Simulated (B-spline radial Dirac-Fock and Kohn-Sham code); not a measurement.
# Scattering functions of Ac⁴⁵⁺

System: actinium as Ac⁴⁵⁺ in the configuration [Kr] 4d8.

The run's input, task.json:

```json
{"items": [{
  "Z": 89,
  "q": 45,
  "cfg": [[1, 0, 2], [2, 0, 2], [2, 1, 6], [3, 0, 2], [3, 1, 6], [3, 2, 10], [4, 0, 2], [4, 1, 6], [4, 2, 8]],
  "A": 227,
  "rrms": 5.6697,
  "do": ["scatter"],
  "s": [0.0, 0.05, 0.1, 0.15, 0.2, 0.25, 0.3, 0.35, 0.4, 0.45, 0.5, 0.6, 0.7, 0.8, 0.9, 1.0, 1.1, 1.2, 1.4, 1.6, 1.8, 2.0, 2.5, 3.0, 3.5, 4.0, 5.0, 6.0],
  "pz": [0, 0.1, 0.2, 0.3, 0.4, 0.5, 0.6, 0.8, 1.0, 1.2, 1.4, 1.6, 1.8, 2.0, 2.5, 3.0, 4.0, 5.0, 7.0, 10.0, 15.0, 20.0, 30.0, 40.0, 60.0, 100.0],
  "hv_scatter": [1000, 2000, 5000, 10000, 20000, 50000, 200000, 1000000]
}]}
```

Run with: `python xray_run.py task.json out`

Model: Dirac-Fock orbitals of the configuration average with a finite nucleus. Program: a radial B-spline solver. f₀ is the Fourier transform of the spherical electron density, S the Waller-Hartree incoherent function, and s = sin θ/λ.

```
s (Å⁻¹)      f₀       S
      0  44.000   0.000
   0.05  43.955   0.038
    0.1  43.820   0.150
   0.15  43.596   0.336
    0.2  43.285   0.591
   0.25  42.892   0.913
    0.3  42.418   1.296
   0.35  41.870   1.736
    0.4  41.251   2.225
   0.45  40.569   2.757
    0.5  39.828   3.326
    0.6  38.198   4.550
    0.7  36.417   5.846
    0.8  34.540   7.172
    0.9  32.620   8.497
      1  30.706   9.797
    1.1  28.842  11.059
    1.2  27.060  12.277
    1.4  23.840  14.577
    1.6  21.156  16.707
    1.8  19.003  18.677
      2  17.304  20.484
    2.5  14.322  24.261
      3  12.081  27.107
    3.5  10.062  29.338
      4   8.314  31.185
      5   6.000  34.098
      6   4.905  36.260
```

f₀ starts at the number of electrons, 44, and has fallen to half at s ≈ 1.54 Å⁻¹. The sum of ⟨r²⟩ over the electrons is 2.456 bohr².

Values without a named source are computed, but for edge energies of neutral atoms, which are taken from tables.
